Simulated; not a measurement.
The same path of BClFH₄N (8 atoms, charge 0, multiplicity 1) was run twice with different band settings. Lost on the way: B1–F2, N5–H8. Made: F2–H8.

Computed with RKS PBE-D4/def2-SVP.

Relaxed end points:

```xyz
8
Properties=species:S:1:pos:R:3
B 0.007 -0.163 0.160
F 0.222 0.652 1.255
H 0.952 -0.276 -0.616
Cl -1.614 0.162 -0.701
N -0.235 -1.670 0.811
H -0.398 -2.362 0.065
H 0.572 -1.974 1.379
H -1.076 -1.649 1.410
```

```xyz
8
Properties=species:S:1:pos:R:3
B -0.021 -0.620 -0.364
F -0.437 0.314 2.269
H 1.034 -0.046 -0.504
Cl -1.465 -0.057 -1.208
N -0.106 -1.767 0.463
H -0.940 -2.360 0.482
H 0.738 -2.226 0.810
H -0.374 -0.518 1.815
```

Common settings: spring 5.0 eV/Å²; optimiser quadratic models (default); start path through a guess of the saddle point; force threshold 0.03 eV/Å; iteration limit 60; end points relaxed.

| run | movable images | climbing image |
| --- | --- | --- |
| 1 | 7 | yes |
| 2 | 8 | no |

(1) What does each run give, and how far can it be trusted?

Results:

(1) Run 1: converged after 14 iterations, highest image 1.371 eV above the first end. A vibrational analysis at the climbing image gives one clearly imaginary mode, 471i cm⁻¹: a first-order saddle point.
Run 2: converged after 13 iterations, highest image 1.325 eV above the first end. No image climbed, so the highest image needn't sit at the top of the path.
The orbitals stay closed-shell, which can raise the energy where a bond breaks towards radicals; this wasn't checked here.

Wall time of the runs: PBE-D4/def2-SVP relaxation (8 atoms), 21 s; PBE-D4/def2-SVP vibrational analysis, 59 s; PBE-D4/def2-SVP path search (2 runs, 8 atoms), 3.5 to 3.8 min each. They ran on one thread of Arm Neoverse V1. The times give a sense of scale, and aren't a controlled comparison. The hosts were shared, so the times are rough. The program was a development build.
